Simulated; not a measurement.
A nudged elastic band was laid between two geometries of BH$_{6}$NSSi (10 atoms, charge 0, multiplicity 1).

Method: RKS BHLYP-D4/6-31G* in the program.

```json
{
  "movable images": "7",
  "climbing image": "yes",
  "spring": "5.0 eV/Å²",
  "optimiser": "quadratic models (default)",
  "start path": "through a guess of the saddle point",
  "force threshold": "0.05 eV/Å",
  "iteration limit": "60",
  "end points": "relaxed"
}
```

Image 0:

```xyz
10
Properties=species:S:1:pos:R:3
Si -1.522 0.147 -0.763
N 0.090 -0.408 -0.397
B 0.918 0.061 0.632
S 2.584 -0.641 0.849
H -2.488 -0.968 -0.685
H -1.868 1.184 0.221
H -1.589 0.702 -2.130
H 0.461 -1.134 -0.989
H 0.543 0.913 1.364
H 2.954 0.093 1.900
```

Image 8:

```xyz
10
Properties=species:S:1:pos:R:3
Si -1.444 0.106 -0.760
N 0.165 -0.262 -0.192
B 0.820 0.345 0.889
S 2.498 -0.066 1.448
H -2.298 -1.098 -0.715
H -1.996 1.152 0.112
H -1.408 0.577 -2.160
H 0.664 -0.979 -0.693
H 0.281 1.194 1.515
H 2.801 -1.020 0.559
```

What changes between the two ends?

No bond is made or broken. The dihedral N2–B3–S4–H10 goes from 180 to 0°.

What energy profile does the band end with?

The forces met the threshold. The highest image is number 5 of 0 to 8, 9.0 kcal/mol above the first end and 8.6 kcal/mol above the last; the last end lies 0.5 kcal/mol above the first. A vibrational analysis at the climbing image gives one clearly imaginary mode, 377i cm⁻¹: a first-order saddle point.

```
image  path coordinate (Å)  energy (kcal/mol)  dihedral N2–B3–S4–H10 (°)
    0                 0.00                0.0                        180
    1                 0.42                0.0                       -180
    2                 0.85                1.0                       -163
    3                 1.27                3.9                       -139
    4                 1.69                7.4                       -113
    5                 2.12                9.0                        -86
    6                 2.64                6.2                        -51
    7                 3.17                1.4                        -15
    8                 3.69                0.5                          0
```

What is the geometry of the highest image?


```xyz
10
Properties=species:S:1:pos:R:3
Si -1.502 0.034 -0.727
N 0.198 -0.185 -0.362
B 0.916 0.420 0.663
S 2.743 0.047 0.868
H -2.244 -1.226 -0.523
H -2.020 1.076 0.170
H -1.664 0.437 -2.137
H 0.724 -0.809 -0.954
H 0.381 1.196 1.383
H 2.549 -1.041 1.623
```

What are the harmonic wavenumbers there?

377i, 79, 122, 192, 311, 618, 675, 743, 782, 823, 843, 952, 983, 998, 1027, 1141, 1275, 1475, 2331, 2337, 2374, 2745, 2784, 3663 cm⁻¹.

The run took 10 min on 1 thread of AMD EPYC 9R14 (Zen 4), with other jobs on the host, peak memory 0.18 GiB.
